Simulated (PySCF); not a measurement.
This PySCF input asks for the NMR shieldings of `C(C(=C)CC)Br`, C$_{5}$H$_{9}$Br; the geometry comes from GFN2-xTB.

```python
import basis_set_exchange as bse
import numpy as np
from pyscf import gto, dft
from pyscf.prop import nmr

atoms = """
C    -1.295474   -1.197584    0.655786
C    -0.620121   -0.263559    0.002622
C     0.776787   -0.474543   -0.508757
C     1.813736    0.200991    0.390959
C    -1.223349    1.074072   -0.261144
Br   -1.673949    1.272458   -2.173416
H    -0.868431   -2.165126    0.854962
H    -2.295724   -1.033264    1.020180
H     0.987256   -1.544051   -0.554367
H     0.860592   -0.070289   -1.520670
H     1.671996    1.279306    0.415691
H     2.815734    0.000164    0.019995
H     1.737233   -0.179080    1.407609
H    -0.533279    1.889147   -0.048877
H    -2.157422    1.219349    0.277516
"""
names = dict.fromkeys(["C", "Br", "H"], "pcSseg-1")
basis = {el: gto.basis.parse(bse.get_basis(n, elements=[el], fmt="nwchem")) for el, n in names.items()}
mol = gto.M(atom=atoms, basis=basis, charge=0, verbose=0)
mf = dft.RKS(mol, xc="PBE0")
mf.grids.level = 2
mf.grids.alignment = dft.numint.BLKSIZE   # the property module wants whole blocks of grid points
mf.conv_tol = 1e-9
mf.kernel()

calc = nmr.RKS(mf)   # GIAO
C = mf.mo_coeff
Co = C[:, mf.mo_occ > 0]
resp = mf.gen_response(singlet=True, hermi=2)
def vind(x):   # induced exchange potential for any number of trial vectors
    d = np.einsum("pi,xij,qj->xpq", C, 2 * x.reshape(-1, C.shape[1], Co.shape[1]), Co, optimize=True)
    return np.einsum("xpq,pi,qj->xij", resp(d - d.transpose(0, 2, 1)), C, Co, optimize=True).ravel()
mo1, _ = nmr.rhf.solve_mo1(calc, with_cphf=vind)
sigma = calc.kernel(mo1)
for i, s in enumerate(sigma):   # ppm
    w = np.linalg.eigvalsh((s + s.T) / 2)
    print("%2d %-2s iso %8.1f  s11 %8.1f  s22 %8.1f  s33 %8.1f" % (i, mol.atom_pure_symbol(i), w.mean(), *w))
```

**Question.** What are the results?

**Answer.** 
```
 0 C  iso     64.3  s11    -37.6  s22     85.8  s33    144.6
 1 C  iso     28.0  s11    -97.3  s22     23.7  s33    157.5
 2 C  iso    155.8  s11    143.5  s22    151.6  s33    172.4
 3 C  iso    169.8  s11    154.0  s22    168.6  s33    186.7
 4 C  iso    139.2  s11    108.4  s22    148.5  s33    160.7
 5 Br iso   2211.3  s11   1617.9  s22   1985.3  s33   3030.5
 6 H  iso     26.4  s11     23.2  s22     25.0  s33     31.0
 7 H  iso     26.3  s11     22.8  s22     24.9  s33     31.1
 8 H  iso     29.6  s11     25.2  s22     28.7  s33     35.0
 9 H  iso     29.0  s11     23.9  s22     29.8  s33     33.2
10 H  iso     30.5  s11     25.6  s22     30.7  s33     35.3
11 H  iso     30.5  s11     26.2  s22     27.3  s33     37.9
12 H  iso     30.9  s11     26.8  s22     29.0  s33     36.9
13 H  iso     27.4  s11     22.2  s22     26.3  s33     33.9
14 H  iso     27.7  s11     21.3  s22     26.9  s33     35.0
```

These numbers come from an equivalent density-fitted implementation of the same equations, which agrees with the script to about 0.01 ppm for H and up to a few tenths of a ppm for heavy atoms, so last digits may differ.

Relativistic effects, spin–orbit coupling among them, are left out; they matter for Br and for the light atoms bonded to it.

Size and cost of the density-fitted run: 171 basis functions, 22 s wall time on 1 thread of an Arm Neoverse V2, shared host; peak memory 0.8 GiB.
